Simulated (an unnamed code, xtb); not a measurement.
PBE against PBE0 for boroxine (SMILES B1OBOBO1), multiplicity 1. Each level is taken at its own relaxed geometries (xtb for GFN2-xTB; the unnamed code for the rest; where no basis is named, def2-TZVP; DFT functionals carry a dispersion term only where D3 is named).

The structure compared is the lowest at PBE0 among those that both levels reach and that pass the checks made (modes over 15 cm⁻¹, clear bonding, no singlet with degenerate open orbitals and, where defined, T1 under 0.022 for singlets or 0.03 for open shells and <S²> within 0.1 of the pure value). Its geometry at PBE0:

```xyz
9

B     -0.6354     1.1906     0.2581
O     -1.3512     0.0207     0.2237
B     -0.7200    -1.1698    -0.0336
O      0.6335    -1.1869    -0.2573
B      1.3554    -0.0208    -0.2244
O      0.7178     1.1662     0.0335
H     -1.1859     2.2221     0.4817
H     -1.3437    -2.1833    -0.0628
H      2.5297    -0.0389    -0.4189
```
Charge 0, spin multiplicity 1.

```
quantity                                       GFN2-xTB    PBE   PBE0  PBE − PBE0
---------------------------------------------  --------  -----  -----  ----------
OB1BOBO1 (Cs) above B1OBOBO1 (D3h) (kcal/mol)         -   41.5   43.4        -1.8
mean B–H bond (Å)                                 1.170  1.197  1.190      +0.006
mean O–B bond (Å)                                 1.360  1.384  1.372      +0.012
highest mode (cm⁻¹)                                2651   2639   2699         -60
harmonic zero-point energy (kcal/mol)             32.55  33.40  34.53       -1.14
```

A dash: that level gave no like point that passes the checks.

Energy differences are electronic, without zero-point terms. The ab initio and DFT runs are restricted. Only some starts were tried; other isomers or loose complexes may lie lower. Modes are matched by rank, not by symmetry. 

PBE0 is itself an approximate functional, so these are differences between two approximations. Differences are taken before rounding.
Bonds are judged by distance (1.2 times the sum of covalent radii, 1.32 for bridging hydrogen, 1.5 where pieces are held stiffly; atoms across a flat four-ring of two O, N, S or halogen bridges, and doubly bridged s-block atoms, are not joined).
